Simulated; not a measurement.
A set of 12 reactions (redistribution), with CCSD(T)/CBS values in kJ/mol:

```
                                                                                         reaction      ΔE
                              `B[Si](O)(F)Cl` + `FB(F)O[SiH3]` → `B[Si](F)(Cl)O[SiH3]` + `OB(F)F`   -16.7
                          `CC[SiH2][AlH2]` + `C[O][Sn][OH]` → `CO[SiH2][AlH2]` + `C[CH2][Sn][OH]`    21.4
                                           `CC[SiH2][AlH2]` + `OPO` → `CC[SiH2]PO` + `[OH][AlH2]`  -117.7
           `C[Si](C)(O)[SiH3]` + `[OH][Al]1[O][SiH2]1` → `[SiH3][Al]1[O][SiH2]1` + `C[Si](C)(O)O`    -2.9
                      `P[SiH2][AlH][Cl]` + `O=C=[N][AlH2]` → `O=C=[N][AlH][Cl]` + `[AlH2][SiH2]P`     9.2
                    `N[SiH2]OC=O` + `O[SiH2][SiH2][SnH3]` → `N[SiH2][SnH3]` + `O=CO[SiH2][SiH2]O`    29.0
              `[NH2][Ga]([Cl])[O][SiH3]` + `COB(Cl)Cl` → `C[O][Ga]([NH2])[Cl]` + `[SiH3]OB(Cl)Cl`    22.2
      `F[Si](F)(F)BCl` + `[CH3][Ge]([CH3])([F])[F]` → `CB[Si](F)(F)F` + `[CH3][Ge]([F])([F])[Cl]`    12.5
                  `C[SiH2]BO[SiH3]` + `[F][Al]([Cl])[Cl]` → `C[SiH2][Al]([F])[Cl]` + `[SiH3]OBCl`    15.9
                                      `BC(F)BC` + `CO[SiH2][GeH3]` → `BO[SiH2][GeH3]` + `CBC(C)F`  -190.9
`[NH2][Ga]([NH2])[Cl]` + `C[O][Ga]([NH2])[NH2]` → `C[O][Ga]([NH2])[Cl]` + `[NH2][Ga]([NH2])[NH2]`     3.6
                      `CO[SiH](C)S` + `[NH2][Ga]([F])[Cl]` → `C[SiH](F)S` + `C[O][Ga]([NH2])[Cl]`   -13.5
```

Gas-phase electronic energies from the program, PBE0-D4/def2-TZVP geometries. CBS: MP2 limit from def2 TZ/QZ plus the TZ coupled-cluster correction, frozen cores. This one scheme is used for every species. Functionals use def2-TZVPP. def2 core potentials past Kr. For Ga, Ge, Sn outer-core shells are correlated without core-valence functions, which leaves a few kJ/mol of doubt a bond. Scalar relativity is left out up to krypton. Each species was taken in one conformer, which may not be the lowest.

**Question.** Give the mean, mean absolute and largest difference (level minus CCSD(T)/CBS, kJ/mol) for: PBE-D4, PBE0-D4, ωB97X-V, ωB97M-V, B2PLYP, r2SCAN, HF/def2-TZVPP, SCS-MP2/def2-TZVPP, CCSD/def2-TZVPP, CCSD(T)/def2-TZVPP, HF/def2-QZVPP, SCS-MP2/def2-QZVPP, MP2/CBS(def2), CCSD/CBS(def2). (Estimate.)

**Answer.** The program gave:
| level | mean | mean absolute | largest |
| --- | --- | --- | --- |
| PBE-D4 | 1.4 | 5.9 | -15.4 |
| PBE0-D4 | 0.6 | 4.1 | -10.3 |
| ωB97X-V | 0.7 | 3.3 | -7.3 |
| ωB97M-V | 0.2 | 2.2 | -6.7 |
| B2PLYP | -0.1 | 1.3 | -4.3 |
| r2SCAN | 0.4 | 3.0 | -8.0 |
| HF/def2-TZVPP | -1.1 | 6.5 | -15.8 |
| SCS-MP2/def2-TZVPP | -0.3 | 1.7 | -4.6 |
| CCSD/def2-TZVPP | -0.4 | 1.8 | -7.2 |
| CCSD(T)/def2-TZVPP | -0.3 | 1.2 | -4.6 |
| HF/def2-QZVPP | -1.1 | 6.6 | -16.5 |
| SCS-MP2/def2-QZVPP | -0.1 | 1.8 | -4.1 |
| MP2/CBS(def2) | -0.2 | 2.3 | -9.8 |
| CCSD/CBS(def2) | -0.2 | 1.0 | -2.6 |

The largest T1 diagnostic in the set is 0.017, for `C[O][Sn][OH]` (customary mark 0.02).

CCSD(T)/CBS is a level of theory with its own doubt, and the functionals carry their triple-zeta basis error, so these figures describe this set and don't rank the functionals.

Wall-clock times of runs on species here (4 to 15 atoms): PBE-D4/def2-TZVPP single point (45 runs), 0.5 to 16 s each on 2 to 4 threads, plus one NVIDIA H100 GPU for 3 of the runs; B97M-V/def2-TZVPP single point (32 runs), 1.2 to 24 s each on 2 to 4 threads; wB97M-V/def2-TZVPP single point (45 runs), 1.9 to 33 s each on 2 to 4 threads, plus one NVIDIA H100 GPU for 3 of the runs; MP2/def2-QZVPP single point (39 runs), 3.3 to 75 s each on 2 to 4 threads, plus one NVIDIA H100 GPU for 5 of the runs; PBE0-D4/def2-TZVP relaxation (45 runs), 2.9 s to 9 min each on 2 to 4 threads, plus one NVIDIA H100 GPU for 6 of the runs; PBE0-D4/def2-TZVP vibrational analysis (32 runs), 8 s to 8.5 min each on 2 to 4 threads, plus one NVIDIA H100 GPU for 2 of the runs. They ran on various AMD EPYC, Arm Neoverse and Intel Xeon processors (where recorded). Some hosts and some GPUs were shared with other jobs. The program was a development build.
